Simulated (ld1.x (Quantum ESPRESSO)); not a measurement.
Transferability test, TM potential for Lr (Z = 103)

lawrencium, norm-conserving Troullier–Martins (Kleinman–Bylander form), made with ld1.x (Quantum ESPRESSO) 7.5 (PBE, scalar-relativistic). Core [Rn], reference 5f14 6d0 7s1 7p0 (charge +2). Waves: 7s (bound): rc 2.45 bohr; 7p (bound, empty): rc 3.50 bohr; 6d (bound, empty): rc 2.35 bohr; 5f (bound): rc 1.25 bohr. Local part: the f channel. Core correction: none.

Energies are relative to the spin-unpolarised reference configuration 5f14 6d0 7s1 7p0; without spin polarisation the order of configurations can differ from experiment. Not all tests gave a result: 3 of 7 tests not solved or not reliable. Left out of the table: 5f14 6d0.5 7s1.5 7p1 (pseudo-atom not self-consistent, printed error +13.3 eV); 5f14 6d0 7s0 7p3 (solver errors, printed error -9.3 eV); 5f14 6d1 7s1 7p1 (pseudo-atom not self-consistent, printed error -31.6 eV).

```json
{"valence configuration": "5f14 6d0 7s2 7p1", "charge": "0", "ΔE all-electron (eV)": "-18.679", "error AE − PS (meV)": "-2093"}
{"valence configuration": "5f14 6d0 7s2 7p0", "charge": "+1", "ΔE all-electron (eV)": "-14.817", "error AE − PS (meV)": "+105"}
```

Problem. What are ΔE and the potential's error for 5f14 6d0 7s0 7p0?

Solution. ΔE = 21.904 eV all-electron; the error (AE − PS) is +146 meV.

Problem. What are ΔE and the potential's error for 5f13 6d1 7s2 7p0?

Solution. ΔE = -1.103 eV all-electron; the error (AE − PS) is -131 meV.

Levels in the configuration 5f14 6d0 7s0 7p0:

```
level  all-electron (eV)  pseudo (eV)
   5f            -37.551      -37.545
```

These tests converged, but a pseudo level misses the all-electron one widely, so the file describes the atom poorly there or has found another state: 5f14 6d0 7s2 7p1: 5f by 2.8 eV (a node warning on the way).

Note: ghost states, extra bound levels that the all-electron valence spectrum of the same l lacks: s at -621.2 eV, p at -443.1 eV, s at -174.8 eV, d at -74.2 eV, p at -58.8 eV. A true bound ghost makes a file unfit for plane-wave use.

Timing: the calculation behind this took 3.3 s on one thread (processor not recorded).
